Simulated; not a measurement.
All-electron atom: the hassium ion Hs3.75+ in [Rn] 5f14 7s(up 0.5, down 0.5) 6d(up 1.75, down 1.5) (fractional occupations, a model configuration).

All-electron calculation, scalar-relativistic Kohn-Sham, r2SCAN, spin-polarised, spherical densities, finite nucleus; meta-GGA in the generalised Kohn-Sham scheme; Fermi nuclear charge, rms radius 5.97 fm (estimated from 0.836 A^(1/3) + 0.57 fm). Program: a radial shooting solver on a logarithmic mesh with Libxc functionals.

Energy parts (hartree):
part                        energy
total                  -42527.3237
kinetic                 54625.3454
electron-nucleus      -111691.6988
Hartree                 15173.6527
exchange-correlation     -634.6230

Orbitals (lengths in bohr, moments of r in powers of bohr; <r^-3> diverges for s and p1/2; r(max) is where P^2 peaks):
| orbital | occ. | eigenvalue (hartree) | <r^4> | r(max) | <r^-3> |
|---|---|---|---|---|---|
| 1s up | 1 | -6407.019 | 7.846e-08 | 0.005801 | - |
| 1s down | 1 | -6407.019 | 7.846e-08 | 0.005801 | - |
| 2s up | 1 | -1283.965 | 9.792e-06 | 0.03681 | - |
| 2s down | 1 | -1283.965 | 9.792e-06 | 0.03681 | - |
| 2p up | 3 | -989.5094 | 0.00001108 | 0.03346 | 97510 |
| 2p down | 3 | -989.5090 | 0.00001108 | 0.03346 | 97510 |
| 3s up | 1 | -342.2244 | 0.0003462 | 0.1059 | - |
| 3s down | 1 | -342.2243 | 0.0003462 | 0.1059 | - |
| 3p up | 3 | -263.0203 | 0.0004874 | 0.1132 | 25300 |
| 3p down | 3 | -263.0202 | 0.0004874 | 0.1132 | 25300 |
| 3d up | 5 | -210.9623 | 0.0003899 | 0.09364 | 2336 |
| 3d down | 5 | -210.9621 | 0.0003899 | 0.09364 | 2336 |
| 4s up | 1 | -96.97998 | 0.006515 | 0.2348 | - |
| 4s down | 1 | -96.97969 | 0.006515 | 0.2348 | - |
| 4p up | 3 | -71.25638 | 0.01014 | 0.2595 | 7230 |
| 4p down | 3 | -71.25619 | 0.01014 | 0.2595 | 7230 |
| 4d up | 5 | -51.33489 | 0.01239 | 0.2621 | 626.9 |
| 4d down | 5 | -51.33461 | 0.01239 | 0.2621 | 626.9 |
| 4f up | 7 | -32.30033 | 0.01165 | 0.2222 | 146.3 |
| 4f down | 7 | -32.30003 | 0.01165 | 0.2222 | 146.3 |
| 5s up | 1 | -25.24314 | 0.09919 | 0.4718 | - |
| 5s down | 1 | -25.24218 | 0.09920 | 0.4718 | - |
| 5p up | 3 | -16.85000 | 0.1755 | 0.5351 | 1970 |
| 5p down | 3 | -16.84925 | 0.1756 | 0.5351 | 1970 |
| 5d up | 5 | -9.72604 | 0.3122 | 0.5902 | 149.2 |
| 5d down | 5 | -9.72545 | 0.3121 | 0.5902 | 149.2 |
| 5f up | 7 | -3.16096 | 0.9704 | 0.6682 | 23.54 |
| 5f down | 7 | -3.15956 | 0.9669 | 0.6682 | 23.55 |
| 6s up | 1 | -5.45658 | 1.935 | 0.9548 | - |
| 6s down | 1 | -5.45351 | 1.929 | 0.9546 | - |
| 6p up | 3 | -3.29549 | 4.742 | 1.156 | 364.2 |
| 6p down | 3 | -3.28846 | 4.725 | 1.155 | 365.4 |
| 6d up | 1.75 | -1.58089 | 18.22 | 1.504 | 17.32 |
| 6d down | 1.5 | -1.57167 | 18.33 | 1.503 | 17.33 |
| 7s up | 0.5 | -1.50303 | 47.68 | 2.128 | - |
| 7s down | 0.5 | -1.49587 | 48.14 | 2.131 | - |

The highest occupied level is 7s down at -40.705 eV. Summed over all electrons, <r^2> = 50.95 bohr^2, which gives a Langevin (diamagnetic) susceptibility term of -40.4 x 10^-6 cm^3/mol.

Timing: the run behind this took 0.34 s of wall time on one thread (processor not recorded).
